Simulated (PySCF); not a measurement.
A side-by-side comparison of computed properties.

First species: C6H8ClNS.
Atom-mapped SMILES: `[CH3:1][S:2][CH2:3][CH2:4]/[C:5]([Cl:6])=[CH:7]/[C:8]#[N:9]` (hydrogens: H10, H11, H12 on C1; H13, H14 on C3; H15, H16 on C4; H17 on C7)

Second species: 1-chloro-1-fluoroethylene, C2H2ClF.
SMILES: `C=C(F)Cl`

Levels: PBE0/pcSseg-1 for dipole moment, HOMO energy, LUMO energy and HOMO–LUMO gap; GFN2-xTB for rotational constant A and rotational constant C. Geometries: GFN2-xTB. All species are isolated and taken at one optimised geometry, non-relativistic unless stated. Electronic properties by PySCF.

The conformers computed, where there is a choice (atom-mapped SMILES and torsion angles):
- `[CH3:1][S:2][CH2:3][CH2:4]/[C:5]([Cl:6])=[CH:7]/[C:8]#[N:9]`: C1–S2–C3–C4 77°, S2–C3–C4–C5 176°, C3–C4–C5–Cl6 69°

| property | column X | column Y |
| --- | --- | --- |
| dipole moment | 1.39 D | 4.48 D |
| HOMO energy | -7.77 eV | -6.81 eV |
| LUMO energy | -0.07 eV | -1.81 eV |
| HOMO–LUMO gap | 7.70 eV | 5.00 eV |
| rotational constant A | 10.728 GHz | 2.923 GHz |
| rotational constant C | 3.445 GHz | 0.425 GHz |

(1) Which column belongs to which species?

(2) How does each property change from the first species to the second?

Answers

(1) Column X is the second species and column Y the first. The first has 17 atoms and 84 electrons, the second 6 and 40.

(2) dipole moment -3.09 D; HOMO energy -0.96 eV; LUMO energy +1.74 eV; HOMO–LUMO gap +2.70 eV; rotational constant A +7.805 GHz; rotational constant C +3.020 GHz.

On the first: The dipole matches unit charges of opposite sign 0.93 Å apart (1 e·Å = 4.8032 D).

On the second: In atomic units the dipole is 0.55 e·bohr (1 au = 2.5417 D).

Of two timed runs behind this (PBE0/pcSseg-1 NMR shielding; inputs of 6 to 17 atoms), the shorter took 3.8 s of wall time and the longer 82 s, on one thread of Intel Xeon Platinum 8259CL (where recorded). Some hosts were shared with other jobs, which can slow a run.
